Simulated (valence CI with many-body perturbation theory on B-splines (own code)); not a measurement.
**Hs36+: what the settings do**

Computed by relativistic CI+MBPT: four valence electrons over a frozen Dirac-Fock core [Xe] 4f14, radial functions for each j: 6 s, 6 p, 5 d, 5 f, 1 g, with the one-electron correlation potential Σ1 (screened to all orders), the two-electron term Σ2, the three-electron term Σ3, Breit, model QED; selected single and double excitations, second order for the rest, scaled by the run's own slope (own B-spline code, finite nucleus).

No measured spectrum was set against this ion. As an estimate, large intervals hold to a few tenths of a per cent, small ones and those within an open d or f shell to about a per cent. Only levels of the ground parity were solved; by the run's estimate the other parity begins above the list, which can be wrong where configurations are misplaced.

The reference run has the lowest level (5d3/2^4) J=0 and an ionisation energy of 1255.06 eV. Its largest variational space holds 8347 state functions.

Levels are named by their leading jj configuration (3d3/2^4 stands for four electrons in 3d with j = 3/2), which in mixed levels can hold well under half, so a name can repeat and another be missing. Letters in brackets count levels of one name in rising energy.

Changed runs:
A. screening of Σ1 on → off; scale of Σ1 1 → 0; scale of Σ2 1 → 0; three-electron term on → off
B. three-electron term on → off; orbitals per symmetry with explicit Σ2 and valence Breit (the others get mean screening factors) 5 → 1
C. size limit of the variational space 10000 → 1500; second order for the rest on → off
D. highest l in the core sums 6 → 2 (bad on purpose)

Excitation energies of the reference run in cm⁻¹, and shifts in cm⁻¹:

| Level | Reference | A | B | C | D |
| --- | --- | --- | --- | --- | --- |
| (5d3/2^3 5d5/2) J=1 | 232697 | -3121 | -273 | +184 | +2157 |
| (5d3/2^3 5d5/2) J=4 | 265092 | -564 | +208 | +511 | +4778 |
| (5d3/2^3 5d5/2) J=2 | 271413 | -1285 | +153 | +491 | +2777 |
| (5d3/2^3 5d5/2) J=3 | 278775 | -267 | +326 | +479 | +3989 |
| (5d3/2^2 5d5/2^2) J=2 [a] | 486937 | -5490 | -110 | +294 | +3568 |
| (5d3/2^2 5d5/2^2) J=0 [a] | 487959 | -6315 | +163 | +1.2 | +1907 |
| (5d3/2^2 5d5/2^2) J=4 [a] | 497389 | -4415 | -54 | +333 | +5719 |
| (5d3/2^2 5d5/2^2) J=3 [a] | 499779 | -4153 | +162 | +427 | +5031 |
| (5d3/2^2 5d5/2^2) J=5 | 511585 | -2612 | +247 | +268 | +7716 |
| (5d3/2^2 5d5/2^2) J=6 | 521366 | -1788 | +168 | +211 | +9379 |
| (5d3/2^2 5d5/2^2) J=1 | 521607 | -4349 | +372 | +295 | +3006 |
| (5d3/2^2 5d5/2^2) J=3 [b] | 528751 | -3037 | +467 | +565 | +4680 |
| Ionisation energy (eV) | 1255.06 | -4.42 | +0.12 | +0.00062 | -1.78 |

Time and hardware: 5 timed runs behind this took 25 to 52 s of wall time each (median 43 s), on one thread of Arm Neoverse V2. The hosts were shared, so the times are rough.
